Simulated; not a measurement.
C2H6O2S2W⁻, that is WS2(OMe)2 with one electron more. The state is a doublet with charge -1. Geometry PBE-D4/def2-SVP, that of the neutral singlet; atoms count from 1.

```
atom   x (Å)   y (Å)   z (Å)
  W1  -0.227   0.338   0.383
  S2  -2.325   0.539   0.859
  S3   0.861   1.694   1.665
  O4   0.052   0.805  -1.407
  C5  -0.157   1.849  -2.334
  H6  -1.239   2.097  -2.401
  H7   0.203   1.517  -3.329
  H8   0.406   2.757  -2.027
  O9   0.330  -1.416   0.720
 C10   0.490  -2.354   1.763
 H11   1.152  -1.944   2.556
 H12   0.950  -3.274   1.345
 H13  -0.496  -2.610   2.207
```

In the def2 sets W takes a core potential; there is no spin–orbit coupling. The highest occupied level of the charge -1 doublet lies above zero (up to 0.52 eV). By energy differences its removal costs 1.01 eV (vertical, to the charge 0 singlet, at PBE0-D4/def2-TZVPD); a positive level beside a positive removal energy at the same level points to self-interaction error.

Estimate the Mulliken populations from the PBE0/def2-TZVPD orbitals of the program.


```json
{"atom": "W1", "charge (e)": "1.19", "spin (α − β)": "0.78", "d electrons": "3.87"}
{"atom": "S2", "charge (e)": "-0.76", "spin (α − β)": "0.09", "d electrons": "–"}
{"atom": "S3", "charge (e)": "-0.76", "spin (α − β)": "0.09", "d electrons": "–"}
{"atom": "O4", "charge (e)": "-0.43", "spin (α − β)": "-0.01", "d electrons": "–"}
{"atom": "C5", "charge (e)": "-0.41", "spin (α − β)": "0.03", "d electrons": "–"}
{"atom": "H6", "charge (e)": "0.18", "spin (α − β)": "0.00", "d electrons": "–"}
{"atom": "H7", "charge (e)": "0.15", "spin (α − β)": "0.00", "d electrons": "–"}
{"atom": "H8", "charge (e)": "0.18", "spin (α − β)": "0.00", "d electrons": "–"}
{"atom": "O9", "charge (e)": "-0.43", "spin (α − β)": "-0.01", "d electrons": "–"}
{"atom": "C10", "charge (e)": "-0.41", "spin (α − β)": "0.03", "d electrons": "–"}
{"atom": "H11", "charge (e)": "0.18", "spin (α − β)": "0.00", "d electrons": "–"}
{"atom": "H12", "charge (e)": "0.15", "spin (α − β)": "0.00", "d electrons": "–"}
{"atom": "H13", "charge (e)": "0.18", "spin (α − β)": "0.00", "d electrons": "–"}
```
Mulliken values and Mayer orders depend strongly on the basis. With diffuse functions, as here, like atoms can get unlike values, and bond orders can come out too low or too high.

Where does the spin sit?

Summed by element: W 0.78, S 0.19, O -0.02, C 0.07, H -0.01, of 1 unpaired in all. Largest on single atoms: W1 0.78, S3 0.09, S2 0.09.

And the Mayer bond orders between bonded heavy atoms (over 0.3)?

W1–S2 1.77 (2.16 Å); W1–S3 1.77 (2.16 Å); W1–O4 0.85 (1.87 Å); W1–O9 0.85 (1.87 Å); O4–C5 0.92 (1.41 Å); O9–C10 0.92 (1.41 Å).
